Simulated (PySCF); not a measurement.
From one molecule to another.

First species: C₂H₁₀Si₂.
Z-matrix (Å and degrees, GFN2-xTB geometry), rows numbered from 1:
```
Si
C   1  1.9016
C   2  1.5296  1  112.69
Si  3  1.9016  2  112.75  1  -179.46
H   1  1.4652  2  109.38  3   -60.02
H   1  1.4640  2  109.60  3   179.71
H   1  1.4651  2  109.17  3    59.40
H   2  1.0923  1  109.67  3  -121.80
H   2  1.0923  1  109.85  3   121.97
H   3  1.0923  2  109.16  1    58.34
H   3  1.0923  2  109.16  1   -57.20
H   4  1.4649  3  109.24  2   -59.95
H   4  1.4640  3  109.52  2   179.81
H   4  1.4652  3  109.39  2    59.58
```

Second species: C₄HF₃O.
Geometry (GFN2-xTB, Å), atoms numbered from 1 in this order:
```xyz
9
C4HF3O angstrom
O      3.0110   -0.0919    1.2380
C      1.9387   -0.2812    0.8584
C      0.7328   -0.5376    0.4273
C     -0.2795    0.4656    0.1870
F      0.0583    1.7444    0.4297
C     -1.5125    0.2039   -0.2553
F     -2.4624    1.0974   -0.4853
F     -1.9333   -1.0319   -0.5221
H      0.4605   -1.5628    0.2334
```

Levels: CAM-B3LYP/def2-SVPD for dipole moment, HOMO energy, LUMO energy, HOMO–LUMO gap, static isotropic polarisability and electronic spatial extent ⟨r²⟩ about the centre of nuclear charge; TDDFT CAM-B3LYP/def2-SVPD for lowest singlet excitation; TDA CAM-B3LYP/def2-SVPD for lowest triplet excitation (Tamm–Dancoff); GFN2-xTB for rotational constant A and rotational constant C. Geometries: GFN2-xTB. Each species is one conformer at its optimised geometry, gas phase, non-relativistic unless stated. Electronic properties by PySCF.

Dipoles, sizes and rotational constants follow the conformer. The torsions of the flexible species, by atom-mapped SMILES:
- `[SiH3:1][CH2:2][CH2:3][SiH3:4]`: Si1–C2–C3–Si4 -179°
- `[O:1]=[C:2]=[CH:3][C:4]([F:5])=[C:6]([F:7])[F:8]`: C2–C3–C4–F5 0°

```json
{"property": "dipole moment", "column X": "1.58 D", "column Y": "0.00 D"}
{"property": "HOMO energy", "column X": "-8.03 eV", "column Y": "-9.24 eV"}
{"property": "LUMO energy", "column X": "-0.60 eV", "column Y": "0.97 eV"}
{"property": "HOMO–LUMO gap", "column X": "7.43 eV", "column Y": "10.21 eV"}
{"property": "lowest singlet excitation", "column X": "3.30 eV", "column Y": "7.23 eV"}
{"property": "lowest triplet excitation (Tamm–Dancoff)", "column X": "2.99 eV", "column Y": "6.92 eV"}
{"property": "static isotropic polarisability", "column X": "56.6 au", "column Y": "81.0 au"}
{"property": "electronic spatial extent ⟨r²⟩ about the centre of nuclear charge", "column X": "1075 bohr²", "column Y": "899 bohr²"}
{"property": "rotational constant A", "column X": "4.911 GHz", "column Y": "18.010 GHz"}
{"property": "rotational constant C", "column X": "0.909 GHz", "column Y": "1.364 GHz"}
```

Q: Which column belongs to which species?

A: Column X is the second species and column Y the first. The first has 14 atoms and 50 electrons, the second 9 and 60.

Q: How does each property change from the first species to the second?

A: dipole moment +1.58 D; HOMO energy +1.21 eV; LUMO energy -1.57 eV; HOMO–LUMO gap -2.78 eV; lowest singlet excitation -3.93 eV; lowest triplet excitation (Tamm–Dancoff) -3.93 eV; static isotropic polarisability -24.4 au; electronic spatial extent ⟨r²⟩ about the centre of nuclear charge +176 bohr²; rotational constant A -13.099 GHz; rotational constant C -0.455 GHz.

On the first: The vertical singlet–triplet gap S1 − T1 is 0.31 eV (TDDFT singlet less Tamm–Dancoff triplet; S1: HOMO→LUMO, weight 0.93; T1: HOMO→LUMO, weight 0.81). The principal polarisabilities are 70.4, 73.1 and 99.5 au; their mean is the isotropic value.

On the second: The 8 singlets span 3.30 to 7.95 eV, and their oscillator strengths add up to 0.72. S1 lies 4.13 eV below the HOMO–LUMO gap; its leading configuration is HOMO→LUMO, weight 0.91.

Time and hardware: of two timed runs behind this (TDDFT CAM-B3LYP/def2-SVPD; inputs of 9 to 14 atoms), the shorter needed 20 s of wall time and the longer 28 s, on one thread of Arm Neoverse V1 (where recorded). Some hosts were shared with other jobs.
